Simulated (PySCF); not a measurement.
HSSi, charge +1, multiplicity 1. Atoms are numbered in the order given.

```xyz
3

Si    -0.0016     1.1230     0.0000
S     -0.0789    -0.9268     0.0000
H      1.2848    -0.8922     0.0000
```
Charge +1, spin multiplicity 1.

Geometry: PBE0-D3(BJ)/def2-TZVP. The isomer is the one that the SMILES or the coordinates give; other isomers of the formula were not compared.

Level of theory: PBE/def2-TZVPD (PySCF).

Mulliken values depend strongly on the basis, most of all with diffuse functions as here. ESP charges are fitted to the potential on shells at 1.4 to 2.0 van der Waals radii. Atomic charges (e):

| atom | Mulliken | ESP fit | meta-Löwdin | IAO |
|---|---|---|---|---|
| Si1 | 0.72 | 0.66 | [?] | 0.82 |
| S2 | -0.03 | 0.15 | [?] | 0.00 |
| H3 | 0.31 | 0.19 | [?] | 0.18 |

Question: What belongs in the gaps? (An estimate is asked for; the answer gives what the named calculation found.)

Answer: 
- Si1, meta-Löwdin: 0.77
- S2, meta-Löwdin: 0.05
- H3, meta-Löwdin: 0.18
